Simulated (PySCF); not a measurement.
C3H8BN, singlet, at a GFN2-xTB geometry; PySCF with CASSCF(2,3)/6-31G.

The PySCF input:
```python
from pyscf import gto, scf, mcscf
import numpy

mol = gto.Mole()
mol.atom = '''
    B     0.882577   -1.163935   -0.647676
    H     1.406548   -1.856027    0.171811
    H     1.646077   -0.760400   -1.471864
    C    -0.464598   -1.836032   -1.291819
    H    -0.970821   -1.162093   -1.981001
    H    -1.183284   -2.128866   -0.528147
    H    -0.196527   -2.730389   -1.847693
    C    -0.539029    2.082812    1.310575
    C    -0.009136    0.941544    0.626156
    N     0.427260    0.028201    0.080658
    H    -1.593236    1.919467    1.535747
    H    -0.440728    2.969207    0.683374
    H     0.004847    2.241424    2.242075
'''
mol.basis = '6-31g'
mol.charge = 0
mol.spin = 0
mol.verbose = 4
mol.build()

mf = scf.RHF(mol)
mf.kernel()
mc = mcscf.CASSCF(mf, 3, 2)
mc.fix_spin_(ss=0.0)
mc.conv_tol = 1e-5
mc.kernel()
occ = numpy.linalg.eigvalsh(mc.fcisolver.make_rdm1(mc.ci, mc.ncas, mc.nelecas))[::-1]
ss = mc.fcisolver.spin_square(mc.ci, mc.ncas, mc.nelecas)[0]
print('natural occupations', occ.round(4), ' <S^2>', round(ss, 4))
```

What the program printed (banner, timings and long lists left out):

```
PySCF version 2.14.0

[INPUT] verbose = 4
[INPUT] num. atoms = 13
[INPUT] num. electrons = 38
[INPUT] charge = 0
[INPUT] spin (= nelec alpha-beta = 2S) = 0
[INPUT] symmetry False subgroup None
[INPUT] Mole.unit = angstrom
[INPUT] Symbol           X                Y                Z      unit          X                Y                Z       unit  Magmom
[INPUT]  1 B      0.882577000000  -1.163935000000  -0.647676000000 AA    1.667828813840  -2.199518376796  -1.223930257454 Bohr   0.0
[INPUT]  2 H      1.406548000000  -1.856027000000   0.171811000000 AA    2.657990501055  -3.507382709798   0.324675735188 Bohr   0.0
[INPUT]  3 H      1.646077000000  -0.760400000000  -1.471864000000 AA    3.110634709946  -1.436947745119  -2.781419852607 Bohr   0.0
[INPUT]  4 C     -0.464598000000  -1.836032000000  -1.291819000000 AA   -0.877962978021  -3.469597635937  -2.441184112510 Bohr   0.0
[INPUT]  5 H     -0.970821000000  -1.162093000000  -1.981001000000 AA   -1.834585805976  -2.196037501274  -3.743549342490 Bohr   0.0
[INPUT]  6 H     -1.183284000000  -2.128866000000  -0.528147000000 AA   -2.236082687580  -4.022973695898  -0.998053183511 Bohr   0.0
[INPUT]  7 H     -0.196527000000  -2.730389000000  -1.847693000000 AA   -0.371382206082  -5.159687423525  -3.491633732276 Bohr   0.0
[INPUT]  8 C     -0.539029000000   2.082812000000   1.310575000000 AA   -1.018617183198   3.935944248958   2.476627815702 Bohr   0.0
[INPUT]  9 C     -0.009136000000   0.941544000000   0.626156000000 AA   -0.017264537874   1.779260294227   1.183263351253 Bohr   0.0
[INPUT] 10 N      0.427260000000   0.028201000000   0.080658000000 AA    0.807404383982   0.053292166439   0.152421529755 Bohr   0.0
[INPUT] 11 H     -1.593236000000   1.919467000000   1.535747000000 AA   -3.010779691798   3.627266935141   2.902141226622 Bohr   0.0
[INPUT] 12 H     -0.440728000000   2.969207000000   0.683374000000 AA   -0.832855215427   5.610988037141   1.291389700649 Bohr   0.0
[INPUT] 13 H      0.004847000000   2.241424000000   2.242075000000 AA    0.009159502526   4.235677489027   4.236907700734 Bohr   0.0

nuclear repulsion = 151.770443707405
number of shells = 41
number of NR pGTOs = 142
number of NR cGTOs = 61
basis = 6-31g
ecp = {}

******** <class 'pyscf.scf.hf.RHF'> ********
method = RHF
initial guess = minao
damping factor = 0
level_shift factor = 0
DIIS = <class 'pyscf.scf.diis.CDIIS'>
diis_start_cycle = 1
diis_space = 8
diis_damp = 0
SCF conv_tol = 1e-09
SCF conv_tol_grad = None
SCF max_cycles = 50
direct_scf = True
direct_scf_tol = 1e-13
Set gradient conv threshold to 3.16228e-05
Initial guess from minao.
init E= -198.259099459958
  HOMO = -0.294009233627758  LUMO = 0.0863441174883044  gap/eV = 10.34994
cycle= 1 E= -197.173432001557  delta_E= 1.09  |g|= 0.537  |ddm|= 3.06
  HOMO = -0.320980503120838  LUMO = 0.0858451844018485  gap/eV = 11.07029
cycle= 2 E= -197.238523967277  delta_E= -0.0651  |g|= 0.413  |ddm|= 1.01
  HOMO = -0.369724610354305  LUMO = 0.121942568232782  gap/eV = 13.37895
cycle= 3 E= -197.275323315192  delta_E= -0.0368  |g|= 0.082  |ddm|= 0.38
  HOMO = -0.37292026059014  LUMO = 0.142430149577896  gap/eV = 14.02340
cycle= 4 E= -197.277492728729  delta_E= -0.00217  |g|= 0.0277  |ddm|= 0.115
  HOMO = -0.372940831645895  LUMO = 0.138584855798869  gap/eV = 13.91932
cycle= 5 E= -197.277706589562  delta_E= -0.000214  |g|= 0.00457  |ddm|= 0.0371
  HOMO = -0.373946329325832  LUMO = 0.138287182170817  gap/eV = 13.93858
cycle= 6 E= -197.277716511834  delta_E= -9.92e-06  |g|= 0.00154  |ddm|= 0.01
  HOMO = -0.373712633486478  LUMO = 0.138513323543706  gap/eV = 13.93838
cycle= 7 E= -197.277717239262  delta_E= -7.27e-07  |g|= 0.000348  |ddm|= 0.00228
  HOMO = -0.373776212397094  LUMO = 0.138547486239622  gap/eV = 13.94104
cycle= 8 E= -197.277717280341  delta_E= -4.11e-08  |g|= 3.58e-05  |ddm|= 0.000708
  HOMO = -0.373773043860259  LUMO = 0.138542934846759  gap/eV = 13.94083
cycle= 9 E= -197.277717280968  delta_E= -6.27e-10  |g|= 1.04e-05  |ddm|= 9.36e-05
  HOMO = -0.373773115522028  LUMO = 0.138544200501481  gap/eV = 13.94086
Extra cycle  E= -197.277717281037  delta_E= -6.84e-11  |g|= 5.4e-06  |ddm|= 1.77e-05
converged SCF energy = -197.277717281037

******** <class 'pyscf.mcscf.mc1step.CASSCF'> ********
CAS (1e+1e, 3o), ncore = 18, nvir = 40
max_cycle_macro = 50
max_cycle_micro = 4
conv_tol = 1e-05
conv_tol_grad = None
orbital rotation max_stepsize = 0.02
orbital rotation threshold for CI restart = 0.01
augmented hessian ah_max_cycle = 30
augmented hessian ah_conv_tol = 1e-12
augmented hessian ah_linear dependence = 1e-14
augmented hessian ah_level shift = 1e-08
augmented hessian ah_start_tol = 2.5
augmented hessian ah_start_cycle = 3
augmented hessian ah_grad_trust_region = 3
kf_trust_region = 3
kf_interval = 4
ci_response_space = 4
ci_grad_trust_region = 3
with_dep4 0
natorb = False
canonicalization = True
sorting_mo_energy = False
ao2mo_level = 2
internal_rotation = False
******** <class 'pyscf.fci.addons.SpinPenaltyFCISolver'> ********
max. cycles = 50
conv_tol = 1e-08
davidson only = True
linear dependence = 1e-12
level shift = 0.001
max iter space = 12
nroots = 1
pspace_size = 400
spin = None
CASCI E = -197.278233198802  S^2 = 0.0000000
Set conv_tol_grad to 0.00316228
macro iter   1 ( 21 JK    4 micro), CASSCF E = -197.282072438284  dE = -3.83923948e-03  S^2 = 0.0000000
               |grad[o]|=0.00324  |grad[c]|=0.0216  |ddm|=0.00666  |maxRot[o]|=0.264
macro iter   2 ( 21 JK    4 micro), CASSCF E = -197.289131602981  dE = -7.05916470e-03  S^2 = 0.0000000
               |grad[o]|=0.0139  |grad[c]|=0.0129  |ddm|=0.0422  |maxRot[o]|=0.159
macro iter   3 ( 21 JK    4 micro), CASSCF E = -197.297526303614  dE = -8.39470063e-03  S^2 = 0.0000000
               |grad[o]|=0.021  |grad[c]|=0.0101  |ddm|=0.0343  |maxRot[o]|=0.159
macro iter   4 ( 21 JK    4 micro), CASSCF E = -197.304685583755  dE = -7.15928014e-03  S^2 = 0.0000000
               |grad[o]|=0.0209  |grad[c]|=0.00667  |ddm|=0.00986  |maxRot[o]|=0.169
macro iter   5 ( 21 JK    4 micro), CASSCF E = -197.306538967607  dE = -1.85338385e-03  S^2 = 0.0000000
               |grad[o]|=0.0118  |grad[c]|=0.00538  |ddm|=0.0093  |maxRot[o]|=0.187
macro iter   6 ( 21 JK    4 micro), CASSCF E = -197.307421628787  dE = -8.82661181e-04  S^2 = 0.0000000
               |grad[o]|=0.00514  |grad[c]|=0.00173  |ddm|=0.00184  |maxRot[o]|=0.301
macro iter   7 ( 21 JK    4 micro), CASSCF E = -197.307951112043  dE = -5.29483255e-04  S^2 = 0.0000000
               |grad[o]|=0.00358  |grad[c]|=0.000967  |ddm|=0.000978  |maxRot[o]|=0.302
macro iter   8 (  3 JK    1 micro), CASSCF E = -197.307954779522  dE = -3.66747923e-06  S^2 = 0.0000000
               |grad[o]|=0.000829  |grad[c]|=0.00019  |ddm|=0.000165  |maxRot[o]|=0.00871
1-step CASSCF converged in   8 macro (150 JK  29 micro) steps
CASSCF canonicalization
Density matrix diagonal elements [1.93682114 0.06089506 0.0022838 ]
CASSCF energy = -197.307954779522
CASCI E = -197.307954779522  E(CI) = -1.66215056036583  S^2 = 0.0000000
natural occupations [1.9372e+00 6.1500e-02 1.3000e-03]  <S^2> 0.0
```
